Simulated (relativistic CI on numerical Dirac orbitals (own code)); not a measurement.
**One change at a time: Po LXXXIV**

Base calculation: Dirac-Coulomb-Breit CI, KLI orbitals optimised for each configuration, a model potential for QED.

Configuration list: 1s, 2s, 2p, 3s, 3p, 3d, 4s, 4p, 4d, 4f, 5s, 5p, 5d, 5f, 5g, 6s, 6p, 6d. Levels of other configurations are missing.

Variants: (1) QED terms removed; (2) non-relativistic limit. Shifts of the energy above 1s 2S_1/2, in eV, for the lowest level and the first level of each name with at least 55 % of one term (blank where a level changes its place among those of its configuration and J or its character, or is not in the variant):

```
     Level    Base  Δ(1)    Δ(2)
 1s 2S_1/2       0     0       0
2p 2P°_1/2   79432  +187   -7441
 2s 2S_1/2   79476  +156   -7483
2p 2P°_3/2   82398  +185  -10406
3p 2P°_1/2   95082  +191   -9757
 3s 2S_1/2   95095  +182   -9769
 3d 2D_3/2   95964  +192  -10639
3p 2P°_3/2   95966  +190  -10641
 3d 2D_5/2   96202  +192  -10878
4p 2P°_1/2  100429  +192  -10437
 4s 2S_1/2  100434  +188  -10442
 4d 2D_3/2  100797  +192  -10806
4p 2P°_3/2  100798  +192  -10806
4f 2F°_5/2  100898  +193  -10907
 4d 2D_5/2  100899  +192  -10907
4f 2F°_7/2  100947  +192  -10955
5p 2P°_1/2  102850  +192  -10698
 5s 2S_1/2  102852  +190  -10701
 5d 2D_3/2  103036  +192  -10885
5p 2P°_3/2  103037  +192  -10885
5f 2F°_5/2  103088  +193  -10937
 5d 2D_5/2  103088  +192  -10937
```

Timing: 3 timed runs behind this needed 0.21 to 1.2 s of wall time each, on one thread (processor not recorded).
